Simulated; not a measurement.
Stretching the Ge1–H3 bond in ClGeH3 (SMILES [Cl][GeH3]) (multiplicity 1 held, fragments rigid). Energies count from the point at 1.533 Å.
Geometry at that point (charge 0, multiplicity 1):
```xyz
5

Ge    -0.68437     0.03164     0.00356
Cl     1.48817    -0.06879    -0.00774
H     -1.06959     1.46669    -0.37373
H     -1.14315    -0.32667     1.42175
H     -1.18623    -0.98290    -1.03035
```

R- and RO- levels are restricted; in cc, def2 and unpolarised 6-31G sets they are followed outwards from rest. Unrestricted levels (U-) break spin symmetry where that is lower. Active spaces are followed from a long bond inwards. Levels need not reach the same state.

Frozen-core correlation. Filled d and f shells under p-block atoms count as core.

Run with an electronic-structure code (Gaussian basis) for Hartree–Fock, density functionals and correlated methods.

```json
[
 {"level": "U-MP2/def2-SVP", "energy at R = 4.906 Å (eV)": "3.591"},
 {"level": "R-CCSD/def2-SVP", "energy at R = 4.906 Å (eV)": "4.140"},
 {"level": "U-CCSD(T)/def2-SVP", "energy at R = 4.906 Å (eV)": "3.701"},
 {"level": "R-CCSDT/def2-SVP", "energy at R = 4.906 Å (eV)": "3.730"},
 {"level": "CASSCF(2,2)/def2-SVP", "energy at R = 4.906 Å (eV)": "?"},
 {"level": "SC-NEVPT2 on CASSCF(2,2)/def2-SVP", "energy at R = 4.906 Å (eV)": "3.589"},
 {"level": "FIC-NEVPT4(SD) on CASSCF(2,2)/def2-SVP", "energy at R = 4.906 Å (eV)": "3.697"},
 {"level": "FIC-MRCISD on CASSCF(2,2)/def2-SVP", "energy at R = 4.906 Å (eV)": "3.694"},
 {"level": "FIC-MRCISD+Q on CASSCF(2,2)/def2-SVP", "energy at R = 4.906 Å (eV)": "3.715"}
]
```

At this distance R-CCSD ends too high: its 4.140 eV reflects the failure of the method on a closed-shell reference as the bond breaks, and is not the bond's true energy.

Some entries are withheld; supply them.


- CASSCF(2,2)/def2-SVP, energy at R = 4.906 Å (eV): 3.447

Doubts at one or more of the structures used: a spin-contaminated determinant (U-MP2/def2-SVP, U-CCSD(T)/def2-SVP); other coupled-cluster roots lie near (R-CCSD/def2-SVP, R-CCSDT/def2-SVP); T1 above 0.05 (R-CCSD/def2-SVP, R-CCSDT/def2-SVP); a restricted determinant that unrestricted orbitals would lower (R-CCSD/def2-SVP, R-CCSDT/def2-SVP).

The program is a quantum-chemistry and plane-wave code.
